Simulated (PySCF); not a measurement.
Shifts of the heteroatoms

Mapped SMILES: `[CH2:1]=[CH:2][Si@@H:3]([N:4]=[CH2:5])[N:6]([SiH3:7])[SiH3:8]`; H(Xn) means a hydrogen on atom n. Ha(C1), Ha(C5) are cis to Si3; Hb(C1), Hb(C5) are trans to Si3.

PySCF 2.14.0 with density-fitted response routines calculation with GFN2-xTB structure and σ from GIAO-PBE0/pcSseg-1; in vacuum, equivalent nuclei averaged, relativity neglected, one conformer.

**Question.** What are the $^{29}$Si shifts?

**Answer.** 
```tsv
atoms	environment	σ (ppm)	δ (ppm)
Si3	silicon bonded to C, 2 N, H	381.6	-33.7
Si7/Si8	silicon bonded to N, 3 H	402.4	-50.8
```

Shieldings were converted by a linear fit to measured shifts: $^{29}$Si: δ = 279.94 − 0.822σ (rms 8.9 ppm, 72 shifts, 25.8 ppm with the 6 outliers that the fit left out vs TMS, solution or neat liquid). Occasional misses reach two or three times the rms, and more in compound classes unlike the fitted ones.

On a 400 MHz spectrometer $^{29}$Si resonates near 79.5 MHz, so 1 ppm is 79.5 Hz.

**Question.** Predict the $^{15}$N NMR data.

**Answer.** 
```
atoms              environment  σ (ppm)  δ (ppm)
   N4           imine nitrogen   -154.3     -5.9
   N6  nitrogen bonded to 3 Si    273.1   -399.7
```

Shieldings were converted by a linear fit to measured shifts: $^{15}$N (scatter 6.3 ppm rms vs CH3NO2, solution or neat liquid). A few per cent of atoms miss by over 2 rms, more outside the fitted compound classes.

On a 300 MHz spectrometer $^{15}$N resonates near 30.4 MHz, so 1 ppm is 30.4 Hz.

The PBE0/pcSseg-1 NMR shielding run behind this (20 atoms in its input) took 53 s on one thread of Intel Xeon Platinum 8488C, with a peak memory of 1 GiB. The host was shared, so the time is rough.
